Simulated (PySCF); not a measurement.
Predicted microwave data (PBE0-D3(BJ)/def2-SVP geometry optimisation, gas phase, def2 core potentials past Kr in PySCF 2.14.0) for one isomer of C3H8Sn:

```
Rotational constants : A = 9488, B = 2283, C = 1919 MHz
Dipole components    : |μa| = 0.08 D, |μb| = 0.66 D, |μc| = 0.01 D
Inertial defect      : -11.32 u·Å²
κ                    : -0.90
```

Question: Which candidate fits, each taken in the one conformer that was computed?
A. Sn(eta1-allyl)H3, `[H][Sn]([H])([H])[CH2]C=C`
B. `[CH3][SnH2][CH]=C` (SnH2Me(vinyl))

Answer: B. It is [H][Sn]([H])([CH3])[CH]=C, a near-prolate asymmetric top. The candidates at the same level (rigid rotor, commonest isotopes):

| SMILES | A (MHz) | B (MHz) | C (MHz) | μa (D) | μb (D) | μc (D) | Δ (u·Å²) | point group | rotor |
| --- | --- | --- | --- | --- | --- | --- | --- | --- | --- |
| [H][Sn]([H])([CH3])[CH]=C | 9488 | 2283 | 1919 | 0.08 | 0.66 | 0.01 | -11.32 | near Cs | near-prolate asymmetric top |
| [H][Sn]([H])([H])[CH2]C=C | 12974 | 1592 | 1531 | 0.06 | 0.48 | 0.03 | -26.19 | C1 | near-prolate asymmetric top |

`[H][Sn]([H])([H])[CH2]C=C` has A 37 % too high. No structure here is proved a minimum.

Timing: of two timed runs behind this (PBE0-D3(BJ)/def2-SVP geometry optimisation; inputs of 12 atoms), the shorter needed 33 s of wall time and the longer 47 s, on one thread of Arm Neoverse N1 or Arm Neoverse V1. The hosts were shared with other jobs, which can slow a run.
